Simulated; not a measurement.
Values are calculated unless marked as measured or tabulated.
All-electron atom: the radon ion Rn+ in [Hg] 6p5. Code: a radial shooting solver on a logarithmic mesh with Libxc functionals. Model: scalar-relativistic Kohn-Sham, LDA (Slater exchange, Perdew-Wang correlation), spin-polarised, spherical densities, finite nucleus; open shells are filled with parallel spins first (spin-orbit coupling, left out, can overturn this in heavy ions); Fermi nuclear charge, rms radius 5.6915 fm.

Unscreened Slater integrals over Kohn-Sham orbitals (cm^-1). They are taken over the spin-up orbitals.

| integral | value |
|---|---|
| F0(6p,6p) | 84560 |
| F2(6p,6p) | 45880 |
| F0(6p,6s) | 93597 |
| G1(6p,6s) | 57502 |
| F0(6p,5d) | 104290 |
| F2(6p,5d) | 32964 |
| G1(6p,5d) | 11085 |
| G3(6p,5d) | 9928.7 |
| F0(6s,6s) | 107710 |
| F0(6s,5d) | 127510 |
| G2(6s,5d) | 24182 |
| F0(5d,5d) | 183640 |
| F2(5d,5d) | 96827 |
| F4(5d,5d) | 65299 |

Derived for the open shells (J is the average intra-shell exchange parameter used in DFT+U). 6p: J = F2/5 = 9176 cm^-1.

Time and hardware: the run behind this needed 0.38 s (wall time) on one thread (processor not recorded).
